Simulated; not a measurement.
Values are calculated unless marked as measured or tabulated.
Exchange energies: the exact (Fock) value of the Kohn-Sham orbitals and density-functional approximations, in hartree. Species: Tl+ [Hg]; Bi4+ [Xe] 4f14 5d10 6s1; Au [Xe] 4f14 5d10 6s1. Code: a radial shooting solver on a logarithmic mesh with Libxc functionals. Model: non-relativistic Kohn-Sham, LDA (Slater exchange, Perdew-Wang correlation), spin-polarised, spherical densities, point nucleus. Every spin shell is full or empty, so the densities are truly spherical. Functionals are evaluated on that one density, not self-consistently.

\begin{tabular}{lrrr}
functional & Tl+ & Bi4+ & Au \\ \hline
exact & -351.778 & -365.011 & -337.981 \\
LDA & -338.55 & -351.27 & -325.23 \\
PBEsol & -345.55 & -358.47 & -332.04 \\
PW91 & -352.00 & -365.09 & -338.29 \\
PW86 & -350.45 & -363.45 & -336.83 \\
WC & -349.66 & -362.69 & -336.03 \\
B86b & -351.83 & -364.92 & -338.14 \\
G96 & -353.47 & -366.64 & -339.70 \\
APBE & -352.69 & -365.80 & -338.97 \\
TPSS & -350.31 & -363.35 & -336.69 \\
r2SCAN & -351.18 & -364.29 & -337.49 \\
MVS & -352.06 & -365.25 & -338.32 \\
\end{tabular}

Cost: 3 timed runs behind this needed 0.3 to 0.33 s of wall time each, on one thread (processor not recorded).
